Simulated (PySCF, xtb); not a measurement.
C3H5N3, SMILES N#C/N=C\CN. The values are those of a single conformer.

Harmonic wavenumbers (cm⁻¹) from xtb 6.7.1 with GFN2-xTB at its own minimum, in rising order: 33, 110, 224, 284, 324, 425, 549, 650, 760, 896, 908, 996, 1055, 1099, 1126, 1269, 1288, 1334, 1421, 1564, 1722, 2344, 2896, 2938, 2988, 3392, 3425.

Problem. What does PySCF with B3LYP-D3(BJ)/def2-SVP give at its own minimum? (Estimate from the structure and the level; the computed values follow.)

Solution. 34, 148, 225, 312, 393, 448, 617, 674, 795, 837, 966, 980, 1057, 1109, 1193, 1338, 1366, 1413, 1445, 1637, 1723, 2323, 3032, 3091, 3104, 3500, 3585. Paired by order, the mean absolute difference is 56 cm⁻¹ and the zero-point energies are 51.5 and 53.4 kcal/mol.
